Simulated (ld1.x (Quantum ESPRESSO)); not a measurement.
# Building the ultrasoft potential for molybdenum (Mo) (PBE, scalar-relativistic).

* Element: molybdenum (Mo)
* Generator: ld1.x (Quantum ESPRESSO) 7.5
* Type: ultrasoft
* Functional: PBE
* Relativity: scalar-relativistic
* Frozen core: [Ar] 3d10
* Valence charge: 14
* Reference configuration: 4s2 4p6 4d4 5s2 5p0
* Partial waves: 4s (bound): rcut 1.45, rcutus 1.55 bohr; 5s (bound): rcut 1.45, rcutus 1.55 bohr; 4p (bound): rcut 1.65, rcutus 1.80 bohr; 5p (bound, empty): rcut 1.65, rcutus 1.80 bohr; 4d (bound): rcut 1.90, rcutus 2.60 bohr; 4d channel at -0.05 Ry: rcut 1.90, rcutus 2.60 bohr
* Local potential: all-electron potential smoothed inside 1.40 bohr (lloc = -1)
* Core correction: Bessel-smoothed model core inside 1.45 bohr
* Augmentation charge: built from norm-conserving waves at rcut, not smoothed further

(1) Does the generator finish with these settings?

Results:

(1) No. ld1.x (Quantum ESPRESSO) 7.5 stopped with "run_pseudo: Errors in PS-KS equation": the pseudo-atom solver did not find the valence states with the expected number of nodes, which is the usual sign of a ghost state. Before that it printed "Warning: n=2, l=0 expected 1 nodes, found 0".

Timing: the calculation behind this lasted 1.1 s of wall time on one thread (processor not recorded).
